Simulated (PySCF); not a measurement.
BClH5N, neutral, multiplicity 1.

```xyz
8

B      0.8141    -0.4313     0.0000
H      1.4325    -0.5810     1.0162
H      1.4325    -0.5810    -1.0162
Cl    -0.1563     1.1689     0.0000
N     -0.3494    -1.5824     0.0000
H     -0.9419    -1.4797    -0.8209
H      0.0522    -2.5173     0.0000
H     -0.9419    -1.4797     0.8209
```

Coordinates come from a B3LYP-D3(BJ)/def2-TZVP optimisation.

The numbers are results of PBE0/pcSseg-2 run with PySCF, not measurements. Non-relativistic, no solvent.

Computed absolute GIAO shielding of each atom: isotropic value and principal components (ppm):
```tsv
atom	σ(iso)	σ11	σ22	σ33	span
B1	108.8	100.0	107.1	119.4	19.4
H2	28.3	24.5	28.3	31.9	7.4
H3	28.3	24.5	28.3	31.9	7.4
Cl4	966.1	825.6	1005.3	1067.6	242.0
N5	211.6	194.5	208.0	232.2	37.7
H6	28.5	23.2	25.8	36.7	13.4
H7	28.6	22.4	23.7	39.6	17.1
H8	28.5	23.2	25.8	36.7	13.4
```
